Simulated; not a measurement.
A set of 12 reactions (redistribution), with CCSD(T)/CBS values in kJ/mol:

```
                                                                                       reaction      ΔE
                  `C=N[SiH](C)[SiH3]` + `C[O][AlH][SH]` → `CO[SiH](C)[SiH3]` + `C=[N][AlH][SH]`     9.5
                 `N[Si@H](F)S[Si@@H](N)Cl` + `NC[SiH2]N` → `NC[SiH](N)F` + `N[SiH2]S[SiH](N)Cl`   -16.4
                     `[CH3][Al]([NH2])[Cl]` + `O[SiH2]CS` → `[NH2][Al]([SH])[Cl]` + `CC[SiH2]O`  -102.7
                  `C[SiH](O)[SiH2]O` + `F[SiH2]S[SiH3]` → `O[SiH2]S[SiH2]F` + `C[SiH](O)[SiH3]`   -20.4
                    `C#[C][GeH2][CH3]` + `F[SiH](F)[SeH]` → `C#[C][GeH2][F]` + `C[SiH](F)[SeH]`    75.2
                      `[SiH3]B[SiH2]Cl` + `OCB(F)O[SiH3]` → `OCB(F)[SiH2]Cl` + `[SiH3]BO[SiH3]`    32.8
                                    `[AlH2][O]P` + `BOC[SiH2]C` → `BO[CH2][AlH2]` + `C[SiH2]OP`    58.7
                     `[CH3][AlH][TeH]` + `N=C([SiH3])S` → `N=C([SiH3])[TeH]` + `[CH3][AlH][SH]`     0.2
                          `O[SiH]1CB1Cl` + `Cl[SiH](Cl)Cl` → `ClB1C[SiH2]1` + `O[Si](Cl)(Cl)Cl`   -17.3
`[CH3][Ge]([F])([F])[F]` + `C#[C][Ga]([F])[F]` → `C#[C][Ge]([F])([F])[F]` + `[CH3][Ga]([F])[F]`    26.3
                `Cl[SiH](Cl)[O][GeH3]` + `C[SiH](C)C#N` → `C[SiH]([GeH3])C#N` + `CO[SiH](Cl)Cl`   126.6
        `[SiH3]B[SiH2]Cl` + `B[SiH2][CH2][AlH][CH3]` → `B[SiH2]CB[SiH3]` + `[CH3][AlH][SiH2]Cl`   -71.4
```

Computed with an electronic-structure code on PBE0-D4/def2-TZVP structures; ΔE is electronic, products minus reactants. CCSD(T)/CBS is the MP2 limit (def2-TZVPP, def2-QZVPP) plus CCSD(T) − MP2 in def2-TZVPP, frozen cores. This one scheme is used for every species. DFT in def2-TZVPP. B3LYP here is the variant with VWN-RPA as its local correlation; programs differ in this. def2 core potentials past Kr. For Ga, Ge, Se, Te outer-core shells are correlated without core-valence functions, which leaves a few kJ/mol of doubt a bond. Scalar relativity is left out up to krypton. One conformer a species, not always the lowest. Close contacts that the SMILES don't draw, and that count in the energies: H···B 1.28 Å in `B[SiH2]CB[SiH3]`.

**Question.** Give the mean, mean absolute and largest difference (level minus CCSD(T)/CBS, kJ/mol) for: ωB97X-V, ωB97M-V, B2PLYP, r2SCAN, PBE0, B3LYP, HF/def2-TZVPP, MP2/def2-TZVPP, SCS-MP2/def2-TZVPP, CCSD/def2-TZVPP, HF/def2-QZVPP, SCS-MP2/def2-QZVPP, HF/CBS(def2), MP2/CBS(def2). (Best estimate.)

**Answer.** The calculation gave: 
```
             level  mean  mean absolute  largest
           ωB97X-V  -0.9            2.3     -9.3
           ωB97M-V  -0.9            2.1     -6.6
            B2PLYP   0.2            2.2      7.9
            r2SCAN  -2.7            4.0    -23.5
              PBE0  -4.1            5.8    -31.5
             B3LYP  -0.3            4.2     12.2
     HF/def2-TZVPP   8.5           13.8     90.8
    MP2/def2-TZVPP   0.0            2.6     -9.6
SCS-MP2/def2-TZVPP   1.5            2.9     13.0
   CCSD/def2-TZVPP   1.5            2.7     17.3
     HF/def2-QZVPP   8.8           13.7     90.8
SCS-MP2/def2-QZVPP   1.6            2.7     11.8
      HF/CBS(def2)   8.8           13.7     90.8
     MP2/CBS(def2)   0.0            2.6    -12.9
```

The largest T1 diagnostic in the set is 0.015, for `C#[C][Ga]([F])[F]` (customary mark 0.02).

CCSD(T)/CBS is a level of theory with its own doubt, and the functionals carry their triple-zeta basis error, so these figures describe this set and don't rank the functionals.

Wall-clock times of runs on species here (5 to 15 atoms): PBE0-D4/def2-TZVPP single point (47 runs), 0.95 to 12 s each on 2 to 4 threads, plus one NVIDIA H100 GPU for 3 of the runs; B97M-V/def2-TZVPP single point (36 runs), 2.4 to 20 s each on 2 to 4 threads; wB97M-V/def2-TZVPP single point (47 runs), 3.1 to 30 s each on 2 to 4 threads, plus one NVIDIA H100 GPU for 3 of the runs; MP2/def2-QZVPP single point (44 runs), 6.5 to 60 s each on 2 to 4 threads, plus one NVIDIA H100 GPU for 3 of the runs; PBE0-D4/def2-TZVP relaxation (47 runs), 5.5 s to 7.7 min each on 2 to 4 threads, plus one NVIDIA H100 GPU for 3 of the runs; PBE0-D4/def2-TZVP vibrational analysis (36 runs), 30 s to 8.5 min each on 2 to 4 threads. They ran on various AMD EPYC, Arm Neoverse and Intel Xeon processors (where recorded). Some hosts and some GPUs were shared with other jobs. The program was a development build.
